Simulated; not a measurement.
Species: Cu3+. Configuration: [Ne] 3s1 3p6 3d8 4f1 (not the ground configuration).

All-electron calculation, scalar-relativistic Kohn-Sham, OLYP, spin-polarised, spherical densities, point nucleus; open shells are filled with parallel spins first. Program: a radial shooting solver on a logarithmic mesh with Libxc functionals.

Energy parts (Ry):
part                       energy
total                 -3294.66141
kinetic                3343.93581
electron-nucleus      -7817.66133
Hartree                1311.45275
exchange-correlation   -132.38865

Orbitals (lengths in bohr, moments of r in powers of bohr; r(90%) holds 90 % of the orbital's charge):
| orbital | occ. | eigenvalue (Ry) | <r^4> | r(90%) | <r> | <1/r> |
|---|---|---|---|---|---|---|
| 1s up | 1 | -655.5853 | 0.00003439 | 0.0931 | 0.05214 | 29.15 |
| 1s down | 1 | -655.5302 | 0.00003439 | 0.0931 | 0.05214 | 29.15 |
| 2s up | 1 | -83.18809 | 0.007402 | 0.364 | 0.2351 | 6.330 |
| 2s down | 1 | -83.02682 | 0.007360 | 0.364 | 0.2349 | 6.336 |
| 2p up | 3 | -72.50211 | 0.005520 | 0.338 | 0.2064 | 6.211 |
| 2p down | 3 | -72.36959 | 0.005480 | 0.337 | 0.2061 | 6.217 |
| 3s up | 1 | -13.26560 | 0.4945 | 1.04 | 0.6962 | 2.040 |
| 3s down | 0 | -12.91509 | 0.5075 | 1.04 | 0.6997 | 2.028 |
| 3p up | 3 | -10.08536 | 0.6286 | 1.10 | 0.7210 | 1.904 |
| 3p down | 3 | -9.74467 | 0.6553 | 1.11 | 0.7266 | 1.889 |
| 3d up | 5 | -4.93100 | 1.286 | 1.30 | 0.7890 | 1.617 |
| 3d down | 3 | -4.61567 | 1.513 | 1.35 | 0.8108 | 1.588 |
| 4f up | 1 | -0.87176 | 634.8 | 6.22 | 4.308 | 0.2628 |

The highest occupied level is 4f up at -11.861 eV. The configuration is held as typed, so some empty levels lie below it. Spin moment in Bohr magnetons: 4. The density falls to 0.001 e/bohr^3 at r = 4.58 bohr.

Timing: the run behind this took 0.22 s of wall time on one thread (processor not recorded).
